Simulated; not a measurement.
[CuMe4]- (C₄H₁₂Cu⁻). Charge -1, multiplicity 1. Geometry PBE-D4/def2-SVPD, basis def2-TZVPD.

```csv
run,HOMO (eV),LUMO (eV)
A,-1.35,3.52
B,-1.51,3.77
C,-3.66,5.15
D,-0.70,3.21
E,-0.56,3.04
```

B3LYP takes the VWN-RPA correlation.

Task: The runs used B3LYP, PBE, PBE0, r2SCAN, ωB97X-V. Estimate which is which.

Result: A B3LYP (20 % exact exchange); B PBE0 (25 % exact exchange); C ωB97X-V (range-separated); D r2SCAN (0 % exact exchange); E PBE (0 % exact exchange). Exact exchange lowers occupied and raises empty levels; among semilocal functionals meta-GGAs tend to open the gap a little, and such runs are hard to tell apart. The gap grows from 3.60 eV (PBE) to 8.81 eV (ωB97X-V).

Timing: 5 timed runs behind this (inputs of 17 atoms) needed 2.3 to 9 s of wall time each (median 3.9 s), on 4 threads of Intel Xeon 6975P-C. The hosts were shared with other jobs. The program was a development build.
